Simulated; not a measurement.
Results of a calculation; reference values are marked as such.
All-electron atom: Po XXIII in [Kr] 4d10 4f14 5s2. Level of theory: Dirac Kohn-Sham, BLYP, spin-unpolarised, spherical densities, finite nucleus; Fermi nuclear charge, rms radius 5.5628 fm (a radial shooting solver on a logarithmic mesh with Libxc functionals).

Unscreened Slater integrals over Kohn-Sham orbitals (eV). Large and small components are both included. Empty in this configuration: 5p1/2.

\begin{tabular}{lr}
integral & value \\ \hline
F0(5s1/2,5s1/2) & 33.030 \\
F0(5s1/2,4f7/2) & 39.430 \\
G3(5s1/2,4f7/2) & 4.9783 \\
F0(5s1/2,4f5/2) & 39.525 \\
G3(5s1/2,4f5/2) & 4.8756 \\
F0(5s1/2,4d5/2) & 39.494 \\
G2(5s1/2,4d5/2) & 4.7147 \\
F0(5s1/2,5p1/2) & 32.510 \\
G1(5s1/2,5p1/2) & 22.544 \\
F0(4f7/2,4f7/2) & 59.737 \\
F2(4f7/2,4f7/2) & 30.641 \\
F4(4f7/2,4f7/2) & 19.741 \\
F6(4f7/2,4f7/2) & 14.360 \\
F0(4f7/2,4f5/2) & 60.098 \\
F2(4f7/2,4f5/2) & 30.791 \\
F4(4f7/2,4f5/2) & 19.830 \\
G2(4f7/2,4f5/2) & 30.582 \\
G4(4f7/2,4f5/2) & 19.702 \\
G6(4f7/2,4f5/2) & 14.331 \\
F0(4f7/2,4d5/2) & 59.151 \\
F2(4f7/2,4d5/2) & 29.468 \\
F4(4f7/2,4d5/2) & 19.105 \\
G1(4f7/2,4d5/2) & 32.700 \\
G3(4f7/2,4d5/2) & 21.593 \\
G5(4f7/2,4d5/2) & 15.577 \\
F0(4f7/2,5p1/2) & 38.510 \\
G4(4f7/2,5p1/2) & 4.3468 \\
F0(4f5/2,4f5/2) & 60.467 \\
F2(4f5/2,4f5/2) & 30.951 \\
F4(4f5/2,4f5/2) & 19.927 \\
F0(4f5/2,4d5/2) & 59.490 \\
F2(4f5/2,4d5/2) & 29.536 \\
F4(4f5/2,4d5/2) & 19.118 \\
G1(4f5/2,4d5/2) & 32.536 \\
G3(4f5/2,4d5/2) & 21.499 \\
G5(4f5/2,4d5/2) & 15.512 \\
F0(4f5/2,5p1/2) & 38.601 \\
G2(4f5/2,5p1/2) & 4.7802 \\
F0(4d5/2,4d5/2) & 59.316 \\
F2(4d5/2,4d5/2) & 30.255 \\
F4(4d5/2,4d5/2) & 20.397 \\
F0(4d5/2,5p1/2) & 38.573 \\
G3(4d5/2,5p1/2) & 4.1661 \\
F0(5p1/2,5p1/2) & 32.023 \\
\end{tabular}

Time and hardware: the calculation behind this took 0.11 s of wall time on one thread (processor not recorded).
